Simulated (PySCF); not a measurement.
Lowest singlet excitation (eV) of eight silicon and germanium compounds: TDDFT-PBE beside TDDFT-CAM-B3LYP, computed with PySCF for isolated molecules in the bases named; differences from unrounded values. The eight are the first of their class met in an unordered collection, after screening for sound electronic states; none was chosen by its value. Each molecule has one DFT geometry for both levels.

```json
[
 {"molecule": "SiH₂Cl₂, SMILES [SiH2](Cl)Cl", "basis": "def2-SVPD", "TDDFT-CAM-B3LYP": "7.56", "TDDFT-PBE": "6.72", "difference": "-0.84"},
 {"molecule": "C2H7NOSi2, SMILES C1[SiH2]C([SiH2]O)=N1", "basis": "def2-SVPD", "TDDFT-CAM-B3LYP": "3.96", "TDDFT-PBE": "3.72", "difference": "-0.23"},
 {"molecule": "CH7ClOSi2, SMILES [SiH3]CO[SiH2]Cl", "basis": "def2-SVPD", "TDDFT-CAM-B3LYP": "7.10", "TDDFT-PBE": "6.00", "difference": "-1.10"},
 {"molecule": "Si(H)2(Me)(OAc) (C₃H₈O₂Si), SMILES C[SiH2]OC(=O)C", "basis": "def2-SVPD", "TDDFT-CAM-B3LYP": "5.86", "TDDFT-PBE": "5.49", "difference": "-0.36"},
 {"molecule": "Si(F)2(Me)(OH) (CH4F2OSi), SMILES C[Si](O)(F)F", "basis": "def2-SVPD", "TDDFT-CAM-B3LYP": "8.62", "TDDFT-PBE": "7.68", "difference": "-0.94"},
 {"molecule": "Si(H)3(NHiPr) (C3H11NSi), SMILES CC(C)N[SiH3]", "basis": "def2-SVPD", "TDDFT-CAM-B3LYP": "6.03", "TDDFT-PBE": "5.10", "difference": "-0.93"},
 {"molecule": "2,5-dihydro-1H-silol-1-amine (C₄H₉NSi), SMILES C1[SiH](CC=C1)N", "basis": "def2-SVPD", "TDDFT-CAM-B3LYP": "6.42", "TDDFT-PBE": "5.26", "difference": "-1.16"},
 {"molecule": "C2H5FSi2, SMILES C#C[Si@@H](F)[SiH3]", "basis": "def2-SVPD", "TDDFT-CAM-B3LYP": "5.53", "TDDFT-PBE": "5.07", "difference": "-0.46"}
]
```

TDDFT-PBE lies below TDDFT-CAM-B3LYP in 8 and above it in 0 of the eight; the mean signed difference is -0.75 and the largest -1.16 eV.
